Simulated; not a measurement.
Consider the substitution at a C–In bond: `C[CH2][In]([F])[SH]` + `BN` → `BNCC` + `[F][InH][SH]`.

Gas-phase electronic energies from the program, PBE0-D4/def2-TZVP geometries. CCSD(T)/CBS is the MP2 limit (def2-TZVPP, def2-QZVPP) plus CCSD(T) − MP2 in def2-TZVPP, frozen cores. This one scheme is used for every species. Functionals use def2-TZVPP. Elements past krypton have def2 core potentials. For In outer-core shells are correlated without core-valence functions, which leaves a few kJ/mol of doubt a bond. One conformer a species, not always the lowest.

```csv
level,ΔE (kcal/mol),difference from CCSD(T)/CBS
LDA (SPW92),6.1,-4.6
BLYP-D4,9.5,-1.2
BHLYP-D4,8.5,-2.2
CAM-B3LYP-D4,7.7,-3.0
B2PLYP,9.8,-0.9
PBE-QIDH,9.3,-1.4
PBE,9.2,-1.5
revPBE,10.1,-0.6
BLYP,9.7,-1.0
r2SCAN,9.0,-1.7
r2SCANh,8.8,-1.9
CAM-B3LYP,7.5,-3.2
MP2/def2-SVP,7.3,-3.4
SCS-MP2/def2-TZVPP,10.5,-0.2
CCSD/def2-TZVPP,9.4,-1.3
CCSD/CBS(def2),10.3,-0.4
CCSD(T)/CBS,10.7,0
```

Largest T1 diagnostic among the species: 0.016.

From BLYP to BHLYP (50 % exact exchange), in def2-TZVPP and without D4, ΔE moves by −1.9 kcal/mol. Leaving LDA and LC-ωPBE aside and taking each functional with its dispersion term where it has one, the values, not all of them listed here, spread over 3.0 kcal/mol, from B97M-V to B2PLYP. LDA lies −3.1 kcal/mol from PBE without D4.

CCSD(T)/CBS has its own doubt, a few kJ/mol and more with outer-core shells, so smaller differences from it don't rank the levels.

Wall times of runs on species here (5 to 12 atoms): LC-wPBE/def2-TZVPP single point, 2.2 s on 2 threads; PBE0-D4/def2-TZVP vibrational analysis (4 runs), 9 s to 6.2 min each on 2 to 4 threads. The processor was AMD EPYC 7R13 (where recorded). Some hosts were shared, so the times are rough. The program was a development build.
